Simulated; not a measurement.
The numbers below are computed, except where a source is named.
The einsteinium ion Es2+, configuration [Rn] 5f9 6d1 7p1 (not the ground configuration).

Level of theory: non-relativistic Kohn-Sham, BLYP, spin-polarised, spherical densities, point nucleus; open shells are filled with parallel spins first (spin-orbit coupling, left out, can overturn this in heavy ions); relativity is left out, which matters for an element this heavy (a radial shooting solver on a logarithmic mesh with Libxc functionals).

Energy parts (eV):
part                       energy
total                  -831278.30
kinetic                 831150.30
electron-nucleus      -1969963.28
Hartree                 320906.75
exchange-correlation    -13372.06

Orbitals (lengths in bohr, moments of r in powers of bohr; <r^-3> diverges for s and p1/2):
| orbital | occ. | eigenvalue (eV) | <r^-3> | <r^4> |
|---|---|---|---|---|
| 1s up | 1 | -117022.2 | - | 2.438e-07 |
| 1s down | 1 | -117022.2 | - | 2.438e-07 |
| 2s up | 1 | -20621.59 | - | 0.00003768 |
| 2s down | 1 | -20621.47 | - | 0.00003768 |
| 2p up | 3 | -20003.43 | 35390 | 0.00002325 |
| 2p down | 3 | -20003.36 | 35390 | 0.00002325 |
| 3s up | 1 | -5340.727 | - | 0.001184 |
| 3s down | 1 | -5339.663 | - | 0.001184 |
| 3p up | 3 | -5033.185 | 8141 | 0.001019 |
| 3p down | 3 | -5032.203 | 8142 | 0.001019 |
| 3d up | 5 | -4458.167 | 1494 | 0.0006400 |
| 3d down | 5 | -4457.430 | 1494 | 0.0006398 |
| 4s up | 1 | -1416.009 | - | 0.02169 |
| 4s down | 1 | -1415.591 | - | 0.02166 |
| 4p up | 3 | -1270.265 | 2180 | 0.02194 |
| 4p down | 3 | -1269.817 | 2180 | 0.02191 |
| 4d up | 5 | -997.4183 | 371.2 | 0.02190 |
| 4d down | 5 | -996.8828 | 371.2 | 0.02186 |
| 4f up | 7 | -616.3958 | 99.70 | 0.02008 |
| 4f down | 7 | -615.5655 | 99.69 | 0.02002 |
| 5s up | 1 | -330.7509 | - | 0.3516 |
| 5s down | 1 | -327.4206 | - | 0.3500 |
| 5p up | 3 | -271.5070 | 555.6 | 0.4138 |
| 5p down | 3 | -268.0891 | 558.3 | 0.4123 |
| 5d up | 5 | -166.2710 | 80.96 | 0.6243 |
| 5d down | 5 | -162.7152 | 81.35 | 0.6245 |
| 6s up | 1 | -62.2103 | - | 8.440 |
| 6s down | 1 | -59.9587 | - | 8.773 |
| 6p up | 3 | -44.9640 | 91.67 | 13.33 |
| 6p down | 3 | -43.0281 | 88.25 | 14.01 |
| 5f up | 7 | -41.4409 | 13.13 | 2.447 |
| 5f down | 2 | -38.0133 | 13.01 | 2.625 |
| 6d up | 1 | -20.0793 | 7.672 | 53.75 |
| 6d down | 0 | -18.8117 | 7.209 | 57.50 |
| 7p up | 1 | -12.4720 | 13.55 | 461.2 |

The highest occupied level is 7p up at -12.472 eV. The configuration is held as typed, so some empty levels lie below it. Summed over all electrons, <r^2> = 72.34 bohr^2, which gives a Langevin (diamagnetic) susceptibility term of -57.3 x 10^-6 cm^3/mol. The spin density at the nucleus is -1.036 e/bohr^3 (1s -0.022, 2s -0.468, 3s -0.949, 4s -0.041, 5s -2.951, 6s 3.394). The density falls to 0.001 e/bohr^3 at r = 4.68 bohr. Spin moment in Bohr magnetons: 7.

Timing: the calculation behind this took 0.28 s of wall time on one thread (processor not recorded).
